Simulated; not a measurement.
Problem. Valence configurations of No I (all share [Rn]). All-electron calculation, scalar-relativistic Kohn-Sham, r2SCAN, spin-unpolarised, spherical densities, finite nucleus; meta-GGA in the generalised Kohn-Sham scheme; Fermi nuclear charge, rms radius 5.9 fm (estimated from 0.836 A^(1/3) + 0.57 fm). Program: a radial shooting solver on a logarithmic mesh with Libxc functionals. Order these by energy: 5f14 6d1 7s1; 5f13 6d1 7s2; 5f13.5 6d0.5 7s2; 5f13.5 7s2 7p0.5; 5f14 7s2; 5f13.5 6d1 7s1.5; 5f14 7s1 7p1; 5f13 6d2 7s1; 5f13 7s2 7p1; 5f14 6d2.

Solution. From the lowest, in eV above it: 5f14 7s2 0.000; 5f13.5 7s2 7p0.5 3.569; 5f13.5 6d0.5 7s2 3.575; 5f14 7s1 7p1 3.582; 5f14 6d1 7s1 4.010; 5f13.5 6d1 7s1.5 5.579; 5f14 6d2 7.748; 5f13 6d1 7s2 8.163; 5f13 7s2 7p1 8.836; 5f13 6d2 7s1 11.965. NIST lists [Rn] 5f14 7s2 as the ground configuration; this level of theory agrees among the configurations tried. The energies are those of spherical spin-averaged densities, not of single terms.

Cost: 10 timed runs behind this needed 0.12 to 0.15 s of wall time each (median 0.14 s), on one thread (processor not recorded).
